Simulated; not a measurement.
Harmonic frequencies (cm⁻¹) at PBE0-D4/def2-TZVP from the program: 25, 36, 48, 83, 102, 114, 131, 237, 272, 353, 371, 418, 508, 528, 602, 648, 662, 694, 720, 736, 927, 1192, 1449, 1451, 1543, 2148, 2189, 2201, 3061, 3152, 3161, 3591, 3701.

Each molecule was computed in one conformer, which needn't be the lowest.

Q: Which molecule is it?
A. `[CH3][AlH][CH]=N`
B. `BB1OCN1[SiH3]`
C. `[CH3][In]([NH2])[SiH2][TeH]`
D. `C[SiH]1CN1`

A: C.

Wall times of runs on species here: PBE0-D4/def2-TZVP vibrational analysis (4 runs), 2 to 2.6 min each. They ran on 2 to 4 threads of AMD EPYC 7R13 or Arm Neoverse V2 (where recorded), plus one NVIDIA H100 GPU for one of the runs. Some shared hosts and GPUs; development build.
